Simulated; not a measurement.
The numbers below are computed, except where a source is named.
Ionisation ladder of cerium, from Ce22+ to Ce43+. Each ion is in the ground configuration listed by NIST, and IE = E(next ion) - E(this ion). Code: a radial shooting solver on a logarithmic mesh with Libxc functionals. Model: Dirac Kohn-Sham, exchange-only PBE, spin-unpolarised, spherical densities, finite nucleus; open shells fill j = l - 1/2 first; Fermi nuclear charge, rms radius 4.8771 fm.

species	configuration	E (hartree)	IE, Delta-SCF (eV)	-e(HOMO) (eV)	HOMO	IE, NIST (eV)	kind	error (eV)
Ce22+	[Kr]	-8655.2481	748.81	730.31	4p3/2	749	theory	-0.2
Ce23+	[Ar] 3d10 4s2 4p5	-8627.7300	786.06	767.37	4p3/2	785	theory	+1.1
Ce24+	[Ar] 3d10 4s2 4p4	-8598.8429	823.67	804.81	4p3/2	824	theory	-0.3
Ce25+	[Ar] 3d10 4s2 4p3	-8568.5737	861.60	842.58	4p3/2	862	theory	-0.4
Ce26+	[Ar] 3d10 4s2 4p2	-8536.9104	926.85	907.10	4p1/2	924	theory	+2.9
Ce27+	[Ar] 3d10 4s2 4p1	-8502.8493	966.54	946.65	4p1/2	965	theory	+1.5
Ce28+	[Ar] 3d10 4s2	-8467.3296	1066.5	1046.4	4s1/2	1060	theory	+6.5
Ce29+	[Ar] 3d10 4s1	-8428.1360	1107.2	1086.8	4s1/2	1103.5	semi-emp.	+3.7
Ce30+	[Ar] 3d10	-8387.4468	1906.3	1861.3	3d5/2	1908	theory	-1.7
Ce31+	[Ar] 3d9	-8317.3918	1997.3	1951.5	3d5/2	1994	theory	+3.3
Ce32+	[Ar] 3d8	-8243.9941	2089.7	2043.2	3d5/2	2087	theory	+2.7
Ce33+	[Ar] 3d7	-8167.1979	2183.7	2136.5	3d5/2	2185	theory	-1.3
Ce34+	[Ar] 3d6	-8086.9482	2279.2	2231.2	3d5/2	2280	theory	-0.8
Ce35+	[Ar] 3d5	-8003.1907	2376.1	2327.4	3d5/2	2378	theory	-1.9
Ce36+	[Ar] 3d4	-7915.8720	2498.6	2448.6	3d3/2	2500	theory	-1.4
Ce37+	[Ar] 3d3	-7824.0497	2599.6	2548.9	3d3/2	2600	theory	-0.4
Ce38+	[Ar] 3d2	-7728.5168	2702.0	2650.5	3d3/2	2706	theory	-4.0
Ce39+	[Ar] 3d1	-7629.2217	2805.7	2753.6	3d3/2	2806	theory	-0.3
Ce40+	[Ar]	-7526.1145	3090.6	3045.0	3p3/2	3087	theory	+3.6
Ce41+	[Ne] 3s2 3p5	-7412.5365	3182.3	3136.4	3p3/2	3176	theory	+6.3
Ce42+	[Ne] 3s2 3p4	-7295.5891	3274.5	3228.3	3p3/2	3274	theory	+0.5
Ce43+	[Ne] 3s2 3p3	-7175.2523	3367.2	3320.8	3p3/2	3366	theory	+1.2

Reference values: NIST Atomic Spectra Database (exp. = measured, semi-emp. = semi-empirical, theory = theoretical value adopted there). The ionisation energy per charge of the ion left behind rises most, in proportion, at Ce30+ ([Ar] 3d10), from 36.907 to 61.493 eV. Spin polarisation and multiplet splitting are left out, so open shells lie too high by an amount that depends on their filling.

Beside tabulated values, note that spin-unpolarised runs miss the spin-polarisation part of the exchange energy of open shells.

Timing: 23 timed runs behind this took 0.05 to 0.1 s of wall time each (median 0.07 s), on one thread (processor not recorded).
